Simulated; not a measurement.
A nudged elastic band was laid between two geometries of B2FH3O (7 atoms, charge 0, multiplicity 1).

The calculation used RKS PBE0-D4/def2-SVP.

```json
{"movable images": "7", "climbing image": "yes", "spring": "5.0 eV/Å²", "optimiser": "quadratic models (default)", "start path": "IDPP", "force threshold": "0.05 eV/Å", "iteration limit": "60", "end points": "relaxed"}
```

Image 0:

```xyz
7
Properties=species:S:1:pos:R:3
O -0.197 0.927 -1.235
B 0.128 0.519 0.014
B -0.082 -1.122 0.457
F -1.184 -1.528 1.079
H -0.022 1.862 -1.386
H 0.601 1.330 0.796
H 0.756 -1.988 0.276
```

Image 8:

```xyz
7
Properties=species:S:1:pos:R:3
O 0.567 0.813 -1.201
B 0.029 0.534 0.008
B -0.288 -1.091 0.448
F 0.588 -1.794 1.159
H 0.685 1.757 -1.355
H -0.256 1.457 0.756
H -1.326 -1.676 0.185
```

Which bonds break or form, and what moves?

No bond is made or broken. The dihedral H6–B2–B3–H7 goes from -91 to 91°. The two ends are copies of one structure, up to a mirror image or an exchange of like atoms.

Give the energies along the band, and the barrier.

The run converged. The highest image is number 4 of 0 to 8, 1.3 kcal/mol above the ends, which have the same energy within 2 meV. A vibrational analysis at the climbing image gives one clearly imaginary mode, 66i cm⁻¹: a first-order saddle point.

```
image  path coordinate (Å)  energy (kcal/mol)  dihedral H6–B2–B3–H7 (°)
    0                 0.00                0.0                       -91
    1                 0.43                0.2                      -113
    2                 0.87                0.7                      -136
    3                 1.30                1.1                      -159
    4                 1.74                1.3                       180
    5                 2.17                1.1                       159
    6                 2.61                0.7                       136
    7                 3.04                0.2                       113
    8                 3.47                0.0                        91
```

What is the geometry of the highest image?


```xyz
7
Properties=species:S:1:pos:R:3:forces:R:3
O 0.684 0.793 -1.133 0.00 0.01 -0.01
B 0.014 0.551 0.015 -0.01 -0.02 0.02
B -0.289 -1.106 0.423 0.00 0.02 0.00
F -0.942 -1.400 1.540 0.00 0.00 0.00
H 0.820 1.732 -1.302 0.00 0.00 0.00
H -0.343 1.489 0.706 0.00 0.01 -0.01
H 0.056 -2.059 -0.250 0.00 -0.01 0.00
```

What are the harmonic wavenumbers there?

66i, 217, 400, 527, 818, 838, 949, 1000, 1106, 1197, 1315, 1448, 2551, 2582, 3881 cm⁻¹.

Run time: 83 s on 1 thread of Intel(R) Xeon(R) Platinum 8259CL CPU @ 2.50GHz (Skylake/Cascade Lake), with other jobs on the host, peak memory 0.16 GiB.
